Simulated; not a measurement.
# Nudged elastic band run: BClH4O3

input.yaml

```yaml
crystal:
  periodic: [false, false, false]
  atoms:
    - { symbol: B, position_ang: [-0.243507, -0.55154, -0.169252] }
    - { symbol: O, position_ang: [-0.631172, 0.278725, 0.862879] }
    - { symbol: H, position_ang: [-1.498866, 0.137293, 1.210842] }
    - { symbol: O, position_ang: [0.987387, -0.401543, -0.694295] }
    - { symbol: H, position_ang: [1.503382, 0.283874, -0.295299] }
    - { symbol: O, position_ang: [-1.039652, -1.516227, -0.690034] }
    - { symbol: H, position_ang: [-1.902109, -1.607623, -0.317536] }
    - { symbol: Cl, position_ang: [1.384032, 2.655434, 1.902049] }
    - { symbol: H, position_ang: [0.470806, 1.807707, 1.638746] }
basis:
  gaussian: { orbitals: "6-31G*" }
hamiltonian:
  xc: hf
neb:
  order_check: false
  images: 7
  f_tol: 0.05
  max_iterations: 60
  final_atoms:
    - { symbol: B, position_ang: [1.03727025, -0.26901262, -0.55132718] }
    - { symbol: O, position_ang: [-1.46500045, 0.58293281, 1.49007816] }
    - { symbol: H, position_ang: [-2.26504462, 1.0294526, 1.24201338] }
    - { symbol: O, position_ang: [1.10469829, 0.93595566, 0.04312047] }
    - { symbol: H, position_ang: [0.36117884, 1.11582533, 0.60731924] }
    - { symbol: O, position_ang: [0.04866526, -1.16439086, -0.37226459] }
    - { symbol: H, position_ang: [-0.62728657, -0.85854097, 0.22186014] }
    - { symbol: Cl, position_ang: [2.35804859, -0.71507368, -1.65761326] }
    - { symbol: H, position_ang: [-1.52222859, 0.42895172, 2.42491364] }
  initial_path:
    images:
      - { positions_ang: [[-0.243507, -0.55154, -0.169252], [-0.631172, 0.278725, 0.862879], [-1.498866, 0.137293, 1.210842], [0.987387, -0.401543, -0.694295], [1.503382, 0.283874, -0.295299], [-1.039652, -1.516227, -0.690034], [-1.902109, -1.607623, -0.317536], [1.384032, 2.655434, 1.902049], [0.470806, 1.807707, 1.638746]] }
      - { positions_ang: [[-0.16876626, -0.42586524, -0.11688464], [-0.52539554, 0.2560084, 1.08821023], [-1.41399591, 0.08824098, 1.40733455], [1.08262249, -0.33260807, -0.6377868], [1.54815606, -0.05844502, -0.33313113], [-1.04131397, -1.17754706, -0.7256383], [-1.8231617, -1.45067589, -0.38559865], [1.05325533, 2.50978856, 1.53780615], [0.3189005, 1.67720334, 1.61378858]] }
      - { positions_ang: [[-0.09402552, -0.30019048, -0.06451728], [-0.41961907, 0.2332918, 1.31354146], [-1.32912582, 0.03918897, 1.6038271], [1.17785797, -0.26367315, -0.58127859], [1.59293011, -0.40076404, -0.37096326], [-1.04297595, -0.83886712, -0.7612426], [-1.7442144, -1.29372878, -0.45366129], [0.72247867, 2.36414312, 1.17356331], [0.166995, 1.54669968, 1.58883117]] }
      - { positions_ang: [[-0.01928478, -0.17451572, -0.01214992], [-0.31384261, 0.21057519, 1.5388727], [-1.24425573, -0.00986305, 1.80031964], [1.27309346, -0.19473822, -0.52477039], [1.63770417, -0.74308306, -0.40879539], [-1.04463792, -0.50018718, -0.79684691], [-1.6652671, -1.13678167, -0.52172394], [0.391702, 2.21849768, 0.80932046], [0.0150895, 1.41619602, 1.56387375]] }
      - { positions_ang: [[0.05545596, -0.04884096, 0.04021744], [-0.20806614, 0.18785859, 1.76420393], [-1.15938564, -0.05891506, 1.99681219], [1.36832894, -0.1258033, -0.46826219], [1.68247822, -1.08540208, -0.44662752], [-1.04629989, -0.16150723, -0.83245121], [-1.58631979, -0.97983456, -0.58978659], [0.06092534, 2.07285224, 0.44507761], [-0.13681599, 1.28569236, 1.53891633]] }
      - { positions_ang: [[0.30090953, -0.10388387, -0.10766872], [-0.52229972, 0.28662715, 1.69567249], [-1.43580038, 0.21317685, 1.80811249], [1.30242128, 0.13963644, -0.34041652], [1.35215338, -0.53509523, -0.18314083], [-0.77255861, -0.41222814, -0.71740456], [-1.34656149, -0.94951116, -0.3868749], [0.63520615, 1.37587076, -0.0805951], [-0.48316914, 1.0715072, 1.76041566]] }
      - { positions_ang: [[0.5463631, -0.15892679, -0.25555487], [-0.83653329, 0.3853957, 1.62714105], [-1.71221513, 0.48526877, 1.61941279], [1.23651362, 0.40507618, -0.21257086], [1.02182853, 0.01521162, 0.08034586], [-0.49881732, -0.66294905, -0.6023579], [-1.10680318, -0.91918777, -0.18396322], [1.20948696, 0.67888928, -0.60626782], [-0.82952229, 0.85732204, 1.98191498]] }
      - { positions_ang: [[0.79181667, -0.2139697, -0.40344103], [-1.15076687, 0.48416426, 1.55860961], [-1.98862987, 0.75736069, 1.43071308], [1.17060596, 0.67051592, -0.08472519], [0.69150368, 0.56551848, 0.34383255], [-0.22507603, -0.91366995, -0.48731125], [-0.86704488, -0.88886437, 0.01894846], [1.78376778, -0.0180922, -1.13194054], [-1.17587544, 0.64313688, 2.20341431]] }
      - { positions_ang: [[1.03727025, -0.26901262, -0.55132718], [-1.46500045, 0.58293281, 1.49007816], [-2.26504462, 1.0294526, 1.24201338], [1.10469829, 0.93595566, 0.04312047], [0.36117884, 1.11582533, 0.60731924], [0.04866526, -1.16439086, -0.37226459], [-0.62728657, -0.85854097, 0.22186014], [2.35804859, -0.71507368, -1.65761326], [-1.52222859, 0.42895172, 2.42491364]] }
```

Run as:

```bash
$ dft run input.yaml --threads 1 --pin off --max-ram 2048MiB --backend cpu --events-out ev --progress --plain --runs-dir out
```

Output, in part (warnings, iteration lines):

```
NEB end point (image 0): max|allowed force component| = 8.527e-3 eV/Å (the criterion of neb.relax_end_points is 1.000e-2)
NEB end point (image 8): max|allowed force component| = 2.591e-2 eV/Å (the criterion of neb.relax_end_points is 1.000e-2)
NEB iter   1: max|band force component| = 1.999e3 eV/Å  barrier→ = 560.3618 eV  barrier← = 560.1627 eV  Δτ_max = 0.1987 Å  (362 SCF iters)
NEB iter   2: max|band force component| = 1.201e3 eV/Å  barrier→ = 342.8624 eV  barrier← = 342.6633 eV  Δτ_max = 0.1978 Å  (312 SCF iters)
NEB iter   3: max|band force component| = 3.866e2 eV/Å  barrier→ = 152.4109 eV  barrier← = 152.2117 eV  Δτ_max = 0.2000 Å  (266 SCF iters)
NEB iter   4: max|band force component| = 2.482e2 eV/Å  barrier→ = 81.0477 eV  barrier← = 80.8485 eV  Δτ_max = 0.2000 Å  (258 SCF iters)
NEB iter   5: max|band force component| = 1.290e2 eV/Å  barrier→ = 44.6431 eV  barrier← = 44.4440 eV  Δτ_max = 0.2000 Å  (246 SCF iters)
NEB iter   6: max|band force component| = 6.753e1 eV/Å  barrier→ = 27.0060 eV  barrier← = 26.8069 eV  Δτ_max = 0.1999 Å  (235 SCF iters)
NEB iter   7: max|band force component| = 3.392e1 eV/Å  barrier→ = 17.5824 eV  barrier← = 17.3833 eV  Δτ_max = 0.2000 Å  (234 SCF iters)
NEB iter   8: max|band force component| = 1.928e1 eV/Å  barrier→ = 13.6159 eV  barrier← = 13.4167 eV  Δτ_max = 0.2000 Å  (231 SCF iters)
NEB iter   9: max|band force component| = 9.293e0 eV/Å  barrier→ = 12.0331 eV  barrier← = 11.8339 eV  Δτ_max = 0.1961 Å  (240 SCF iters)
NEB iter  10: max|band force component| = 5.971e0 eV/Å  barrier→ = 10.7735 eV  barrier← = 10.5743 eV  Δτ_max = 0.2000 Å  (233 SCF iters)
NEB iter  11: max|band force component| = 8.520e0 eV/Å  barrier→ = 9.6306 eV  barrier← = 9.4314 eV  Δτ_max = 0.1025 Å  (241 SCF iters)
NEB iter  12: max|band force component| = 4.290e0 eV/Å  barrier→ = 9.4579 eV  barrier← = 9.2588 eV  Δτ_max = 0.1986 Å  (227 SCF iters)
NEB iter  13: max|band force component| = 3.174e0 eV/Å  barrier→ = 9.3538 eV  barrier← = 9.1546 eV  Δτ_max = 0.2000 Å  (229 SCF iters)
NEB iter  14: max|band force component| = 1.375e0 eV/Å  barrier→ = 9.1430 eV  barrier← = 8.9438 eV  Δτ_max = 0.1997 Å  (228 SCF iters)
NEB iter  15: max|band force component| = 1.703e0 eV/Å  barrier→ = 8.5655 eV  barrier← = 8.3664 eV  Δτ_max = 0.1018 Å  (235 SCF iters)
NEB iter  16: max|band force component| = 1.341e0 eV/Å  barrier→ = 8.3669 eV  barrier← = 8.1678 eV  Δτ_max = 0.1022 Å  (229 SCF iters)
NEB iter  17: max|band force component| = 1.200e0 eV/Å  barrier→ = 8.1676 eV  barrier← = 7.9685 eV  Δτ_max = 0.1020 Å  (229 SCF iters)
NEB iter  18: max|band force component| = 9.763e-1 eV/Å  barrier→ = 7.9472 eV  barrier← = 7.7480 eV  Δτ_max = 0.1018 Å  (228 SCF iters)
NEB iter  19: max|band force component| = 1.077e0 eV/Å  barrier→ = 7.8285 eV  barrier← = 7.6293 eV  Δτ_max = 0.1014 Å  (231 SCF iters)
NEB iter  20: max|band force component| = 1.116e0 eV/Å  barrier→ = 7.7931 eV  barrier← = 7.5939 eV  Δτ_max = 0.1066 Å  (233 SCF iters)
NEB iter  21: max|band force component| = 1.944e0 eV/Å  barrier→ = 7.7874 eV  barrier← = 7.5882 eV  Δτ_max = 0.0507 Å  (232 SCF iters)
NEB iter  22: max|band force component| = 1.426e0 eV/Å  barrier→ = 7.7937 eV  barrier← = 7.5945 eV  Δτ_max = 0.0503 Å  (224 SCF iters)
NEB iter  23: max|band force component| = 8.795e-1 eV/Å  barrier→ = 7.8065 eV  barrier← = 7.6073 eV  Δτ_max = 0.0999 Å  (225 SCF iters)
NEB iter  24: max|band force component| = 1.028e0 eV/Å  barrier→ = 7.8709 eV  barrier← = 7.6718 eV  Δτ_max = 0.0501 Å  (234 SCF iters)
NEB iter  25: max|band force component| = 8.511e-1 eV/Å  barrier→ = 7.9196 eV  barrier← = 7.7205 eV  Δτ_max = 0.0504 Å  (222 SCF iters)
NEB iter  26: max|band force component| = 9.374e-1 eV/Å  barrier→ = 7.9638 eV  barrier← = 7.7646 eV  Δτ_max = 0.1005 Å  (230 SCF iters)
NEB iter  27: max|band force component| = 1.316e0 eV/Å  barrier→ = 8.1117 eV  barrier← = 7.9126 eV  Δτ_max = 0.2000 Å  (222 SCF iters)
NEB iter  28: max|band force component| = 1.969e0 eV/Å  barrier→ = 8.4490 eV  barrier← = 8.2498 eV  Δτ_max = 0.2000 Å  (228 SCF iters)
NEB iter  29: max|band force component| = 1.926e0 eV/Å  barrier→ = 8.7241 eV  barrier← = 8.5249 eV  Δτ_max = 0.2000 Å  (225 SCF iters)
NEB iter  30: max|band force component| = 2.026e0 eV/Å  barrier→ = 9.1118 eV  barrier← = 8.9126 eV  Δτ_max = 0.1020 Å  (237 SCF iters)
NEB iter  31: max|band force component| = 1.889e0 eV/Å  barrier→ = 9.1113 eV  barrier← = 8.9121 eV  Δτ_max = 0.1010 Å  (236 SCF iters)
NEB iter  32: max|band force component| = 1.730e0 eV/Å  barrier→ = 9.0051 eV  barrier← = 8.8059 eV  Δτ_max = 0.2000 Å  (227 SCF iters)
NEB iter  33: max|band force component| = 1.267e0 eV/Å  barrier→ = 8.9581 eV  barrier← = 8.7589 eV  Δτ_max = 0.2000 Å  (235 SCF iters)
NEB iter  34: max|band force component| = 1.340e0 eV/Å  barrier→ = 9.3048 eV  barrier← = 9.1057 eV  Δτ_max = 0.1004 Å  (235 SCF iters)
NEB iter  35: max|band force component| = 1.331e0 eV/Å  barrier→ = 9.6315 eV  barrier← = 9.4323 eV  Δτ_max = 0.1008 Å  (240 SCF iters)
NEB iter  36: max|band force component| = 1.472e0 eV/Å  barrier→ = 9.8128 eV  barrier← = 9.6136 eV  Δτ_max = 0.1001 Å  (240 SCF iters)
NEB iter  37: max|band force component| = 2.160e0 eV/Å  barrier→ = 9.9737 eV  barrier← = 9.7745 eV  Δτ_max = 0.0502 Å  (233 SCF iters)
NEB iter  38: max|band force component| = 3.158e0 eV/Å  barrier→ = 10.0000 eV  barrier← = 9.8008 eV  Δτ_max = 0.1004 Å  (235 SCF iters)
NEB iter  39: max|band force component| = 3.470e0 eV/Å  barrier→ = 10.0737 eV  barrier← = 9.8746 eV  Δτ_max = 0.2000 Å  (235 SCF iters)
NEB iter  40: max|band force component| = 2.181e1 eV/Å  barrier→ = 10.7157 eV  barrier← = 10.5166 eV  Δτ_max = 0.1008 Å  (251 SCF iters)
NEB iter  41: max|band force component| = 1.132e1 eV/Å  barrier→ = 11.0985 eV  barrier← = 10.8993 eV  Δτ_max = 0.2000 Å  (250 SCF iters)
NEB iter  42: max|band force component| = 3.872e0 eV/Å  barrier→ = 12.5751 eV  barrier← = 12.3759 eV  Δτ_max = 0.1983 Å  (268 SCF iters)
NEB iter  43: max|band force component| = 4.925e0 eV/Å  barrier→ = 12.9351 eV  barrier← = 12.7360 eV  Δτ_max = 0.1000 Å  (255 SCF iters)
NEB iter  44: max|band force component| = 4.690e0 eV/Å  barrier→ = 12.4252 eV  barrier← = 12.2261 eV  Δτ_max = 0.1027 Å  (255 SCF iters)
NEB iter  45: max|band force component| = 4.017e0 eV/Å  barrier→ = 11.3580 eV  barrier← = 11.1589 eV  Δτ_max = 0.1022 Å  (239 SCF iters)
NEB iter  46: max|band force component| = 2.461e0 eV/Å  barrier→ = 10.3705 eV  barrier← = 10.1714 eV  Δτ_max = 0.1001 Å  (247 SCF iters)
NEB iter  47: max|band force component| = 2.567e0 eV/Å  barrier→ = 9.6532 eV  barrier← = 9.4541 eV  Δτ_max = 0.0500 Å  (243 SCF iters)
NEB iter  48: max|band force component| = 2.943e0 eV/Å  barrier→ = 9.1082 eV  barrier← = 8.9091 eV  Δτ_max = 0.0250 Å  (231 SCF iters)
NEB iter  49: max|band force component| = 2.601e0 eV/Å  barrier→ = 8.8867 eV  barrier← = 8.6876 eV  Δτ_max = 0.0501 Å  (229 SCF iters)
NEB iter  50: max|band force component| = 2.899e0 eV/Å  barrier→ = 8.5219 eV  barrier← = 8.3227 eV  Δτ_max = 0.1005 Å  (225 SCF iters)
NEB iter  51: max|band force component| = 3.266e0 eV/Å  barrier→ = 7.8799 eV  barrier← = 7.6808 eV  Δτ_max = 0.2000 Å  (226 SCF iters)
NEB iter  52: max|band force component| = 3.431e0 eV/Å  barrier→ = 6.8512 eV  barrier← = 6.6520 eV  Δτ_max = 0.2000 Å  (231 SCF iters)
NEB iter  53: max|band force component| = 3.788e0 eV/Å  barrier→ = 5.1249 eV  barrier← = 4.9257 eV  Δτ_max = 0.2000 Å  (249 SCF iters)
NEB iter  54: max|band force component| = 4.220e0 eV/Å  barrier→ = 3.8060 eV  barrier← = 3.6069 eV  Δτ_max = 0.2000 Å  (241 SCF iters)
NEB iter  55: max|band force component| = 3.968e0 eV/Å  barrier→ = 2.9049 eV  barrier← = 2.7057 eV  Δτ_max = 0.2000 Å  (231 SCF iters)
NEB iter  56: max|band force component| = 6.253e0 eV/Å  barrier→ = 2.3184 eV  barrier← = 2.1193 eV  Δτ_max = 0.1009 Å  (239 SCF iters)
NEB iter  57: max|band force component| = 3.105e0 eV/Å  barrier→ = 1.8786 eV  barrier← = 1.6794 eV  Δτ_max = 0.2000 Å  (226 SCF iters)
NEB iter  58: max|band force component| = 2.051e0 eV/Å  barrier→ = 1.6068 eV  barrier← = 1.4077 eV  Δτ_max = 0.2000 Å  (231 SCF iters)
NEB iter  59: max|band force component| = 4.316e0 eV/Å  barrier→ = 1.2439 eV  barrier← = 1.0447 eV  Δτ_max = 0.1004 Å  (228 SCF iters)
NEB iter  60: max|band force component| = 1.187e0 eV/Å  barrier→ = 1.1155 eV  barrier← = 0.9164 eV  Δτ_max = 0.1999 Å  (224 SCF iters)
Error: NEB band did not converge after 60 iterations: max|band force component| = 1.19e0 eV/Å (threshold 5.0e-2); raise `neb.max_iterations` in a new run, which can start from the last band evaluated (`neb.initial_path`, with `crystal.atoms` and `neb.final_atoms` set to its first and last images), …
```

The run ended unconverged. The band didn't meet its force threshold, so its energies are provisional: the largest band force was still 1.19 eV/Å, and over the last iterations the top moved between 1.12 and 1.61 eV. Neighbouring images lie up to 3.4 Å apart, so the band is torn or far too coarse. The orbitals stay closed-shell, which can raise the energy where a bond breaks towards radicals; this wasn't checked here.

Final band (atoms are numbered from 1 in the order of the input):

| image | path coordinate (Å) | energy (eV) | B1–O2 (Å) | Cl8–H9 (Å) | B1–Cl8 (Å) |
| --- | --- | --- | --- | --- | --- |
| 0 | 0.00 | 0.00 | 1.38 | 1.27 | 4.15 |
| 1 | 3.09 | 0.20 | 1.39 | 1.27 | 3.43 |
| 2 | 6.19 | 0.71 | 3.19 | 2.50 | 1.81 |
| 3 | 9.18 | 0.37 | 2.91 | 3.03 | 1.80 |
| 4 | 12.15 | 0.26 | 3.79 | 5.15 | 1.79 |
| 5 | 15.10 | 0.31 | 3.47 | 5.64 | 1.78 |
| 6 | 18.05 | 1.12 | 3.90 | 5.21 | 1.77 |
| 7 | 21.24 | 0.44 | 3.28 | 4.83 | 1.78 |
| 8 | 24.65 | 0.20 | 3.34 | 5.75 | 1.78 |

The run took 11 min on 1 thread of Arm Neoverse V1, with other jobs on the host, peak memory 0.18 GiB.
